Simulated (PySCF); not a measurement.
C₄H₈FNSi₂.
Structure used (PBE0-D3(BJ)/def2-SVP), in Å, numbered top down from 1:
```xyz
16
C4H8FNSi2 angstrom
N     -0.028    2.528    1.583
C     -0.416    1.767    0.802
C     -0.880    0.782   -0.173
C     -1.362   -0.511    0.518
Si     0.135   -1.448    1.257
Si     1.648   -0.525   -0.278
C      0.253    0.484   -1.174
F     -0.290   -0.317   -2.165
H     -1.712    1.242   -0.735
H     -1.817   -1.150   -0.254
H     -2.139   -0.290    1.265
H     -0.058   -2.926    1.180
H      0.400   -1.050    2.671
H      2.662    0.394    0.316
H      2.292   -1.448   -1.255
H      0.604    1.421   -1.639
```

Level: wB97X-D/def2-SVPD in PySCF, non-relativistic, on one gas-phase PBE0-D3(BJ)/def2-SVP geometry that isn't relaxed in the solvent. The solvent is an IEF-PCM continuum (Bondi radii, 1.10 Å for H, scaled by 1.2), and excitations are vertical TDDFT with non-equilibrium linear response and a frozen core. Only the electrostatic response of the medium enters.

Gas-phase singlets (H = HOMO, L = LUMO):

| state | E (eV) | λ (nm) | f | leading configuration |
| --- | --- | --- | --- | --- |
| S1 | 6.486 | 191 | 0.016 | H→L 86% |
| S2 | 6.818 | 182 | 0.063 | H→L+1 80% |
| S3 | 7.485 | 166 | 0.016 | H-3→L 31% |
| S4 | 7.598 | 163 | 0.196 | H→L+2 76% |
| S5 | 7.652 | 162 | 0.008 | H-1→L 56% |

Task: What are the lowest 5 singlets in chloroform (ε = 4.711)?

Result: 
```csv
state,E (eV),λ (nm),f,leading configuration,change by rank (eV)
S1,6.391,194,0.024,H→L 91%,-0.095
S2,6.778,183,0.090,H→L+1 84%,-0.040
S3,7.448,166,0.213,H→L+2 74%,-0.037
S4,7.560,164,0.045,H-1→L 32%,-0.038
S5,7.587,163,0.092,H-1→L 33%,-0.065
```

Task: What are the lowest 5 singlets in dimethylsulfoxide (ε = 46.83)?

Result: 
| state | E (eV) | λ (nm) | f | leading configuration | change by rank (eV) |
| --- | --- | --- | --- | --- | --- |
| S1 | 6.355 | 195 | 0.024 | H→L 92% | -0.131 |
| S2 | 6.771 | 183 | 0.091 | H→L+1 85% | -0.047 |
| S3 | 7.418 | 167 | 0.196 | H→L+2 76% | -0.067 |
| S4 | 7.545 | 164 | 0.008 | H-1→L 65% | -0.053 |
| S5 | 7.582 | 164 | 0.141 | H-4→L 22% | -0.070 |

Task: The ground-state energy changes by -0.278 eV from gas to dimethylsulfoxide. By how much does the total energy of gas-phase S1 change?

Result: E(S1) = E(S0) + excitation energy, so it changes by -0.278 − 0.131 = -0.409 eV: it is lowered more than the ground state, which is what a red shift means. This is the vertical state, with the slow part of the continuum still set for S0.

Task: How do the frontier levels move from gas to dimethylsulfoxide?

Result: 
| orbital | gas (eV) | solvent (eV) | change (eV) |
| --- | --- | --- | --- |
| LUMO+2 | 1.71 | 1.94 | +0.23 |
| LUMO+1 | 1.40 | 1.67 | +0.27 |
| LUMO | 1.20 | 1.35 | +0.15 |
| HOMO | -9.88 | -9.58 | +0.30 |
| HOMO-1 | -10.96 | -10.74 | +0.22 |
| HOMO-2 | -11.20 | -10.93 | +0.27 |
| HOMO-3 | -11.54 | -11.36 | +0.18 |

The HOMO–LUMO gap goes from 11.08 to 10.93 eV. Rows go by rank; for HOMO-3, HOMO-2, LUMO+1 and LUMO+2 the atom shares or the degeneracy differ between the runs, so the row needn't follow one orbital.

Rough CPU time on one thread of a shared machine: about 60 s. This is the whole response run at wB97X-D/def2-SVPD in dimethylsulfoxide, SCF included.

wB97X-D is run here without its empirical dispersion term; that term would change no orbital, density or response property at a fixed geometry.

Timing: 3 timed runs behind this (TDDFT wB97X-D/def2-SVPD; inputs of 16 atoms) took 57 to 73 s of wall time each, on one thread (processor not recorded).
